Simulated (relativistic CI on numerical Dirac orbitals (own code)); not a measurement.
## Ions with 77 electrons, Bk20+ to Lr26+

Calculated at this level of theory: Dirac-Coulomb-Breit CI, KLI orbitals optimised for each configuration, QED by a radiative potential, unscaled Slater integrals (own radial code, finite nucleus).

Configurations in the expansion (outside the closed core [Kr] 4d10 4f14 5s2): 5p6 5d9, 5p6 5d7 6s2, 5p6 5d8 5f, 5p6 5d8 6s, 5p5 5d10, 5p6 5d8 6p, 5p6 5d7 6s 6p. Levels of other configurations are missing.

Energies above each ion's lowest level, in eV. Levels are followed by their leading LS label, which can pass from one level to another where the coupling changes.

| Ion | 5p6 5d9 2D_5/2 | 5p6 5d9 2D_3/2 | 5p5 5d10 2P°_3/2 | 5p6 5d8 5f 4F°_5/2 | 5p6 5d8 5f 4F°_7/2 | 5p6 5d8 5f 4D°_3/2 | 5p6 5d8 6s 4F_9/2 |
| --- | --- | --- | --- | --- | --- | --- | --- |
| Bk20+ | 0 | 13.533 | 125.25 | 128.63 | 129.27 | 130.01 | 116.64 |
| Cf21+ | 0 | 14.643 | 129.95 | 133.4 | 134.11 | 134.88 | 124.67 |
| Es22+ | 0 | 15.81 | 134.67 | 138.14 | 138.91 | 139.71 | 132.79 |
| Fm23+ | ? | ? | ? | ? | ? | ? | ? |
| Md24+ | 0 | 18.327 | 144.24 | 147.53 | 148.43 | 149.33 | 149.3 |
| No25+ | 0 | 19.68 | 149.07 | 152.19 | 153.15 | 154.12 | 157.65 |
| Lr26+ | 0 | 21.1 | 153.94 | 156.82 | 157.84 | 158.92 | 166.06 |

(1) Fill in the row of Fm23+.

The lowest level keeps the configuration 5p6 5d9 and J = 5/2 throughout.

Answers

(1) 5p6 5d9 2D_5/2 0, 5p6 5d9 2D_3/2 17.037, 5p5 5d10 2P°_3/2 139.44, 5p6 5d8 5f 4F°_5/2 142.85, 5p6 5d8 5f 4F°_7/2 143.68, 5p6 5d8 5f 4D°_3/2 144.53, 5p6 5d8 6s 4F_9/2 141.01 (eV).

Cost: 7 timed runs behind this took 0.97 to 1.5 s of wall time each (median 0.99 s), on one thread (processor not recorded).
